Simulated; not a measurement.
A set of 12 reactions (redistribution), with CCSD(T)/CBS values in kJ/mol:

| reaction | ΔE |
| --- | --- |
| `S[SiH](S)Cl` + `C[O][AlH2]` → `CO[SiH](S)Cl` + `[AlH2][SH]` | -30.6 |
| `[OH][AlH2]` + `CSB(F)Cl` → `[CH3][AlH][OH]` + `FB(S)Cl` | -52.3 |
| `CC[Se]C=N` + `FB[SiH3]` → `CC[Se]BF` + `N=C[SiH3]` | -106.6 |
| `C#C[SiH](OC)OC` + `N#[C][In]([F])[Cl]` → `CO[SiH](C#N)OC` + `C#[C][In]([F])[Cl]` | -1.2 |
| `[F][Ge]([F])([SiH3])[Cl]` + `C[CH2][Sn][F]` → `[F][Ge]([F])([F])[SiH3]` + `C[CH2][Sn][Cl]` | -29.4 |
| `CN(C)B(F)S` + `C[CH2][Ge][OH]` → `CCB(F)S` + `C[N](C)[Ge][OH]` | 20.9 |
| `F[SiH2]C[TeH]` + `CN([SiH3])[SiH3]` → `F[SiH2]N([SiH3])[SiH3]` + `CC[TeH]` | -110.8 |
| `[OH][GeH]([OH])[GeH3]` + `C=C[SiH2]O[SiH3]` → `[OH][GeH]([OH])[O][SiH3]` + `C=C[SiH2][GeH3]` | 49.9 |
| `C[O][Ge]([CH3])([NH2])[F]` + `O[Si@@H](Cl)[Si@@H](O)Cl` → `[CH3][Ge]([NH2])([F])[Cl]` + `CO[Si@@H](O)[Si@@H](O)Cl` | -30.4 |
| `N=CBO` + `[Cl][GeH]([Cl])[Br]` → `N=CB(O)Cl` + `[Cl][GeH2][Br]` | -15.7 |
| `[F][Sn]([F])([F])[O][SiH3]` + BH₃ → `[F][SnH]([F])[F]` + `BO[SiH3]` | -119.4 |
| `CC[SiH](O)P` + `[F][GeH2][CH2][SiH3]` → `[SiH3][CH2][GeH2][PH2]` + `CC[SiH](O)F` | -105.8 |

Calculated with an electronic-structure code (gas phase, PBE0-D4/def2-TZVP geometries, no zero-point term in ΔE). CCSD(T)/CBS adds triple-zeta CCSD(T) − MP2 to the extrapolated MP2 energy (def2 sets, frozen cores). This one scheme is used for every species. Functionals use def2-TZVPP. B3LYP here is the variant with VWN-RPA as its local correlation; programs differ in this. Elements past krypton have def2 core potentials. For Br, Ge, In, Se, Sn, Te outer-core shells are correlated without core-valence functions, which leaves a few kJ/mol of doubt a bond. Scalar relativity is left out up to krypton. One conformer a species, not always the lowest.

(1) Give the mean, mean absolute and largest difference (level minus CCSD(T)/CBS, kJ/mol) for: PBE-D4, r2SCAN-D4, PBE0-D4, B3LYP-D4, ωB97M-V, r2SCAN, PBE0, B3LYP, HF/def2-TZVPP, MP2/def2-TZVPP, CCSD(T)/def2-TZVPP, MP2/def2-QZVPP, SCS-MP2/def2-QZVPP, CCSD/CBS(def2). (Best estimate.)

The largest T1 diagnostic in the set is 0.016, for `N#[C][In]([F])[Cl]` (customary mark 0.02).

CCSD(T)/CBS is a level of theory with its own doubt, and the functionals carry their triple-zeta basis error, so these figures describe this set and don't rank the functionals.

Answers

(1) The calculation gave: 
```
             level  mean  mean absolute  largest
            PBE-D4   2.4            7.4    -18.9
         r2SCAN-D4  -0.5            4.2    -13.1
           PBE0-D4   0.4            4.4    -16.3
          B3LYP-D4   1.1            4.6    -13.5
           ωB97M-V  -0.2            2.8    -13.7
            r2SCAN  -0.7            4.3    -14.0
              PBE0  -0.3            4.7    -19.2
             B3LYP  -0.3            4.8    -18.2
     HF/def2-TZVPP  -3.2            4.9    -11.8
    MP2/def2-TZVPP  -1.7            2.1     -5.4
CCSD(T)/def2-TZVPP  -1.3            1.8     -4.8
    MP2/def2-QZVPP  -0.8            1.7     -3.4
SCS-MP2/def2-QZVPP   0.0            2.0     -3.2
    CCSD/CBS(def2)  -0.5            1.2      2.5
```

Wall-clock times of runs on species here (4 to 15 atoms): PBE-D4/def2-TZVPP single point (48 runs), 0.65 to 8.1 s each on 2 to 8 threads, plus one NVIDIA H100 GPU for 6 of the runs; r2SCAN-D4/def2-TZVPP single point (48 runs), 0.9 to 9.5 s each on 2 to 8 threads, plus one NVIDIA H100 GPU for 6 of the runs; B97M-V/def2-TZVPP single point (34 runs), 1.1 to 19 s each on 2 to 8 threads; MP2/def2-QZVPP single point (45 runs), 3.4 to 45 s each on 2 to 8 threads, plus one NVIDIA H100 GPU for 9 of the runs; CCSD(T)/def2-QZVPP single point (3 runs), 4.6 to 59 s each on 2 threads; PBE0-D4/def2-TZVP vibrational analysis (34 runs), 3.5 s to 5 min each on 2 to 8 threads, plus one NVIDIA H100 GPU for one of the runs. They ran on various AMD EPYC, Arm Neoverse and Intel Xeon processors (where recorded). Some hosts and some GPUs were shared, so the times are rough. The program was a development build.
